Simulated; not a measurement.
Values are calculated unless marked as measured or tabulated.
Polarisability of neutral dubnium, [Rn] 5f14 6d3 7s2, at imaginary frequency. Code: a radial shooting solver on a logarithmic mesh with Libxc functionals. Model: scalar-relativistic Kohn-Sham, LDA (Slater exchange, Perdew-Wang correlation), spin-unpolarised, spherical densities, finite nucleus; Fermi nuclear charge, rms radius 5.96 fm (estimated from 0.836 A^(1/3) + 0.57 fm). Response by self-consistent Sternheimer equations with the Hartree and adiabatic LDA kernel, the relativistic mass of each level held fixed and spin-orbit coupling left out.

w (hartree)  alpha1(iw) (bohr^3)
0.00266                    80.19
0.0143                     79.26
0.0360                     74.86
0.0697                     65.83
0.118                      54.38
0.186                      42.23
0.280                      30.57
0.413                      20.80
0.605                      13.53
0.892                      8.517
1.35                       5.167
2.12                       2.940
3.59                       1.479
6.94                      0.5773
17.5                      0.1297

Static values: alpha1 = 80.23 bohr^3 (11.89 angstrom^3; uncoupled 168.2). C6 = 1010, triple-dipole C9 = 52930 atomic units. One-pole (London) frequency 4 C6 / (3 alpha1^2) = 0.209 hartree, against 0.115 for minus the highest occupied eigenvalue. Recommended static value: 42 bohr^3 (Schwerdtfeger and Nagle, 2023 table).

Beside tabulated values, note that spin-unpolarised runs miss the spin-polarisation part of the exchange energy of open shells.

Run time: the calculation behind this took 1.5 s of wall time on one thread (processor not recorded).
